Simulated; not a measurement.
Reaction (ligand exchange at a B–O bond): `BCBO` + NH₃ → `BCBN` + H₂O

Program: an electronic-structure code. Geometries: PBE0-D4/def2-TZVP. ΔE: electronic, gas phase. CBS: MP2 limit from def2 TZ/QZ plus the TZ coupled-cluster correction, frozen cores. This one scheme is used for every species. DFT in def2-TZVPP. HSE06 is defined as in plane-wave codes. Each species was taken in one conformer, which may not be the lowest.

Q: Is it downhill or uphill in electronic energy at CCSD(T)/CBS, and by how much? (Estimate.)

A: The calculation gave: Nearly level: ΔE = +1.2 kJ/mol.

Q: What do these levels give: r2SCAN0-D4, HSE06-D4, B2PLYP, HSE06, BHLYP, RPA@PBE/def2-TZVPP, HF/def2-SVP, CCSD/def2-SVP, SCS-MP2/def2-TZVPP, CCSD(T)/def2-TZVPP, HF/def2-QZVPP, CCSD/CBS(def2)? (An estimate is asked.)

A: The calculation gave: r2SCAN0-D4 2.9, HSE06-D4 0.5, B2PLYP 5.0, HSE06 1.9, BHLYP 6.5, RPA@PBE/def2-TZVPP 4.8, HF/def2-SVP 14.2, CCSD/def2-SVP 9.1, SCS-MP2/def2-TZVPP 3.9, CCSD(T)/def2-TZVPP 3.4, HF/def2-QZVPP 11.7, CCSD/CBS(def2) 2.0 kJ/mol.

Largest T1 diagnostic among the species: 0.013.

At CCSD(T), def2-SVP lies +7.5 kJ/mol from the extrapolated value and def2-TZVPP +2.2 kJ/mol. In def2-TZVPP, CCSD(T) changes the Hartree–Fock value by −8.3 kJ/mol (the triples alone add −0.8 kJ/mol) and MP2 changes it by −10.3 kJ/mol. Leaving LDA and LC-ωPBE aside and taking each functional with its dispersion term where it has one, the values, not all of them listed here, spread over 8.9 kJ/mol, from revPBE-D4 to B97M-V. LDA lies −4.7 kJ/mol from PBE without D4.

Wall times of runs on species here (3 to 11 atoms): revPBE-D4/def2-TZVPP single point (4 runs), 0.2 to 2.5 s each; LC-wPBE/def2-TZVPP single point (3 runs), 0.75 to 3 s each; CCSD(T)/def2-QZVPP single point (2 runs), 1.4 to 10 s each; PBE0-D4/def2-TZVP vibrational analysis (4 runs), 0.8 s to 2.4 min each. They ran on 2 threads of various AMD EPYC and Arm Neoverse processors (where recorded). Some hosts were shared with other jobs. The program was a development build.
